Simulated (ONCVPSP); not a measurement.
Which setting gave this result? (americium, ONCV)

Base potential:

```
Element                 : americium
Generator               : ONCVPSP 4.0.1
Type                    : optimised norm-conserving Vanderbilt (ONCV)
Functional              : PBE
Relativity              : scalar-relativistic
Frozen core             : [Xe] 4f14 5d10 5f6
Valence charge          : 11
Reference configuration : 6s2 6p6 6d1 7s1.5 (charge +0.5)
Partial waves           : 6s+7s: rc 2.10 bohr, ncon 5, nbas 8, qcut 5.1 1/bohr, 2 projectors; 6p: rc 2.90 bohr, ncon 4, nbas 9, qcut 5.8 1/bohr, 2 projectors, debl 3.6 Ha; 6d: rc 3.90 bohr, ncon 3, nbas 7, qcut 3.7 1/bohr, 2 projectors, debl 3.3 Ha
Local potential         : polynomial inside 1.35 bohr (lpopt 2, dvloc0 2 Ha)
Core correction         : Teter function, fcfact 5.25, rcfact 1.35
```

Cutoffs, loose and tight: the cutoffs (Ha) at which the residual kinetic energy of the hardest occupied pseudo-wave falls to 1 and 0.1 mHa per electron. They do not see the model core or the augmentation charge, which bear on the density cutoff. Test errors are all-electron minus pseudo excitation energies from the reference, over the configurations 6s2 6p6 6d1 7s2; 6s2 6p6 6d1 7s1; 6s2 6p6 6d1 7s0; 6s2 6p5 6d1 7s2; variants that change the core or the reference have their own tests.

Only the qcut of the s channel is moved (4 further runs of the sweep failed or gave no value and are left out):

| qcut of the s channel (1/bohr) | cutoff, loose | cutoff, tight | bound ghosts | largest test error (meV) |
| --- | --- | --- | --- | --- |
| 3.1 | 35 Ha | 41 Ha | d | -13 over the solved tests; 2 of 4 tests not solved or not reliable |
| 3.9 | 33 Ha | 39 Ha | d | -13 over the solved tests; 2 of 4 tests not solved or not reliable |
| 4.7 | 20 Ha | 37 Ha | d | -12 over the solved tests; 2 of 4 tests not solved or not reliable |
| 5.7 | 14 Ha | 20 Ha | d | -106 over the solved tests; 1 of 4 tests not solved or not reliable |

Task: One more run gave cutoff, loose: 34 Ha; cutoff, tight: 40 Ha; bound ghosts: d; largest test error (meV): -13 over the solved tests; 2 of 4 tests not solved or not reliable. Which value of the qcut of the s channel was used?

Result: 3.5 1/bohr. The loose cutoff moves one way along this sweep, from 35 Ha at 3.1 to 14 Ha at 5.7 1/bohr, which places the run between 3.1 and 3.9 1/bohr.

Run times: 5 timed runs behind this took 7.2 to 7.3 s of wall time each (median 7.3 s), on one thread (processor not recorded).
